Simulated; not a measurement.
The numbers below are computed, except where a source is named.
Species: Fr4+. Configuration: [Xe] 4f14 5d9.75 6s2 6p3 7p0.25 (fractional occupations, a model configuration).

Code: a radial shooting solver on a logarithmic mesh with Libxc functionals. Model: Dirac Kohn-Sham, BLYP, spin-unpolarised, spherical densities, finite nucleus; open shells fill j = l - 1/2 first; Fermi nuclear charge, rms radius 5.6951 fm.

Energy parts (eV):
total: -661656.58
kinetic: 787748.04
electron-nucleus: -1684912.48
Hartree: 247279.94
exchange-correlation: -11772.09

Orbitals (lengths in bohr, moments of r in powers of bohr):
1s1/2: occ. 2; eigenvalue (eV) -101152.9; <r^2> 0.0003058; <r^4> 2.627e-07
2s1/2: occ. 2; eigenvalue (eV) -18523.41; <r^2> 0.004546; <r^4> 0.00003664
2p1/2: occ. 2; eigenvalue (eV) -17842.86; <r^2> 0.003164; <r^4> 0.00002125
2p3/2: occ. 4; eigenvalue (eV) -14933.33; <r^2> 0.004337; <r^4> 0.00003693
3s1/2: occ. 2; eigenvalue (eV) -4600.613; <r^2> 0.02940; <r^4> 0.001311
3p1/2: occ. 2; eigenvalue (eV) -4288.966; <r^2> 0.02654; <r^4> 0.001122
3p3/2: occ. 4; eigenvalue (eV) -3628.803; <r^2> 0.03276; <r^4> 0.001680
3d3/2: occ. 4; eigenvalue (eV) -3120.359; <r^2> 0.02477; <r^4> 0.001081
3d5/2: occ. 6; eigenvalue (eV) -2982.758; <r^2> 0.02644; <r^4> 0.001217
4s1/2: occ. 2; eigenvalue (eV) -1144.985; <r^2> 0.1385; <r^4> 0.02757
4p1/2: occ. 2; eigenvalue (eV) -1006.586; <r^2> 0.1391; <r^4> 0.02851
4p3/2: occ. 4; eigenvalue (eV) -839.5294; <r^2> 0.1684; <r^4> 0.04156
4d3/2: occ. 4; eigenvalue (eV) -614.9510; <r^2> 0.1710; <r^4> 0.04553
4d5/2: occ. 6; eigenvalue (eV) -583.8626; <r^2> 0.1806; <r^4> 0.05072
4f5/2: occ. 6; eigenvalue (eV) -290.2339; <r^2> 0.1837; <r^4> 0.06247
4f7/2: occ. 8; eigenvalue (eV) -282.6074; <r^2> 0.1890; <r^4> 0.06598
5s1/2: occ. 2; eigenvalue (eV) -263.0091; <r^2> 0.6287; <r^4> 0.5590
5p1/2: occ. 2; eigenvalue (eV) -212.0097; <r^2> 0.6972; <r^4> 0.7017
5p3/2: occ. 4; eigenvalue (eV) -175.9777; <r^2> 0.8491; <r^4> 1.042
5d3/2: occ. 4; eigenvalue (eV) -101.9657; <r^2> 1.154; <r^4> 2.053
5d5/2: occ. 5.75; eigenvalue (eV) -96.8930; <r^2> 1.226; <r^4> 2.319
6s1/2: occ. 2; eigenvalue (eV) -66.7520; <r^2> 3.127; <r^4> 13.82
6p1/2: occ. 2; eigenvalue (eV) -52.5941; <r^2> 3.893; <r^4> 21.75
6p3/2: occ. 1; eigenvalue (eV) -46.5116; <r^2> 4.721; <r^4> 31.80
7p1/2: occ. 0.25; eigenvalue (eV) -22.8242; <r^2> 16.32; <r^4> 362.7
7p3/2: occ. 0; eigenvalue (eV) -21.1351; <r^2> 18.78; <r^4> 478.3

The highest occupied level is 7p1/2 at -22.824 eV. The density falls to 0.001 e/bohr^3 at r = 3.76 bohr. The electron density at the nucleus is 4.089e+06 e/bohr^3.

Time and hardware: the calculation behind this took 0.2 s (wall time) on one thread (processor not recorded).
